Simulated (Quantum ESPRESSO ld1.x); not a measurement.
ld1.x (Quantum ESPRESSO 7.5) input

```
 &input
    zed=90.2,
    iswitch=1,
    rel=2,
    dft='PBE',
    config='[Rn] 5f2 6d1',
    rel_dist='average',
    lsmall=.true.,
    prefix='ld1',
    max_out_wfc=37,
    file_charge='ld1.rho',
 /
```

Command: `OMP_NUM_THREADS=1 ld1.x < ld1.in > ld1.out`

It prints (banner and zero overlaps left out):

```
     Program LD1 v.7.5 starts

     --------------------------- All-electron run ----------------------------

     dirac relativistic calculation

     atomic number is 90.20
     dft =PBE   lsd =0 sic =0 latt =0  beta=0.20 tr2=1.0E-14
     Exchange-correlation= PBE
                           (   1   4   3   4   0   0   0)
     mesh =2139 r(mesh) =  99.68055 a.u. xmin = -8.00 dx = 0.00800
     1 Ry =  13.60569312 eV, c = 137.03599908

     n l j   nl                  e(Ry)          e(Ha)          e(eV)
     Spin orbit split results
     1 0 0.5 1S 1( 2.00)     -8114.8452     -4057.4226   -110408.0940
     2 0 0.5 2S 1( 2.00)     -1504.2612      -752.1306    -20466.5164
     2 1 0.5 2P 1( 2.00)     -1449.2141      -724.6070    -19717.5623
     2 1 1.5 2P 1( 4.00)     -1193.9699      -596.9849    -16244.7880
     3 0 0.5 3S 1( 2.00)      -377.1487      -188.5744     -5131.3699
     3 1 0.5 3P 1( 2.00)      -352.2273      -176.1137     -4792.2971
     3 1 1.5 3P 1( 4.00)      -293.7267      -146.8634     -3996.3554
     4 0 0.5 4S 1( 2.00)       -94.9017       -47.4508     -1291.2029
     4 1 0.5 4P 1( 2.00)       -83.7584       -41.8792     -1139.5915
     4 1 1.5 4P 1( 4.00)       -68.6661       -34.3331      -934.2504
     3 2 1.5 3D 1( 4.00)      -254.1314      -127.0657     -3457.6340
     3 2 2.5 3D 1( 6.00)      -242.1473      -121.0737     -3294.5821
     5 0 0.5 5S 1( 2.00)       -20.8729       -10.4365      -283.9903
     5 1 0.5 5P 1( 2.00)       -16.6327        -8.3163      -226.2990
     5 1 1.5 5P 1( 4.00)       -13.1745        -6.5873      -179.2488
     4 2 1.5 4D 1( 4.00)       -50.8783       -25.4392      -692.2349
     4 2 2.5 4D 1( 6.00)       -48.0901       -24.0450      -654.2988
     6 0 0.5 6S 1( 2.00)        -3.5183        -1.7591       -47.8689
     5 2 1.5 5D 1( 4.00)        -7.0000        -3.5000       -95.2398
     5 2 2.5 5D 1( 6.00)        -6.4950        -3.2475       -88.3688
     4 3 2.5 4F 1( 6.00)       -24.7537       -12.3768      -336.7907
     4 3 3.5 4F 1( 8.00)       -24.0414       -12.0207      -327.0998
     6 1 0.5 6P 1( 2.00)        -2.3415        -1.1708       -31.8584
     6 1 1.5 6P 1( 4.00)        -1.8063        -0.9032       -24.5761
     5 3 2.5 5F 1( 0.86)        -0.4464        -0.2232        -6.0737
     5 3 3.5 5F 1( 1.14)        -0.4072        -0.2036        -5.5405
     6 2 1.5 6D 1( 0.40)        -0.5780        -0.2890        -7.8635
     6 2 2.5 6D 1( 0.60)        -0.5445        -0.2723        -7.4090
     Averaged results
     1 0     1S 1( 2.00)     -8114.8452     -4057.4226   -110408.0940
     2 0     2S 1( 2.00)     -1504.2612      -752.1306    -20466.5164
     2 1     2P 1( 6.00)     -1279.0513      -639.5256    -17402.3794
     3 0     3S 1( 2.00)      -377.1487      -188.5744     -5131.3699
     3 1     3P 1( 6.00)      -313.2269      -156.6135     -4261.6693
     4 0     4S 1( 2.00)       -94.9017       -47.4508     -1291.2029
     4 1     4P 1( 6.00)       -73.6969       -36.8484     -1002.6974
     3 2     3D 1(10.00)      -246.9410      -123.4705     -3359.8029
     5 0     5S 1( 2.00)       -20.8729       -10.4365      -283.9903
     5 1     5P 1( 6.00)       -14.3273        -7.1636      -194.9322
     4 2     4D 1(10.00)       -49.2054       -24.6027      -669.4732
     6 0     6S 1( 2.00)        -3.5183        -1.7591       -47.8689
     5 2     5D 1(10.00)        -6.6970        -3.3485       -91.1172
     4 3     4F 1(14.00)       -24.3467       -12.1733      -331.2531
     6 1     6P 1( 6.00)        -1.9847        -0.9924       -27.0035
     5 3     5F 1( 2.00)        -0.4240        -0.2120        -5.7690
     6 2     6D 1( 1.00)        -0.5579        -0.2790        -7.5908

     final scf error:  5.5E-15 reached in  31 iterations

     Etot =  -53376.030881 Ry,  -26688.015441 Ha, -726217.896291 eV

     Ekin =   64819.083597 Ry,   32409.541799 Ha,  881908.559935 eV
     Encl = -137237.672113 Ry,  -68618.836056 Ha,-1867213.651681 eV
     Eh   =   19965.837217 Ry,    9982.918608 Ha,  271649.054112 eV
     Exc  =    -923.279582 Ry,    -461.639791 Ha,  -12561.858657 eV
```

Run on one thread of a shared host, so times are rough (Intel(R) Xeon(R) Processor @ 2.60GHz): 0.76 s of CPU time, 2.1 s wall, 31 iterations on 2139 mesh points.
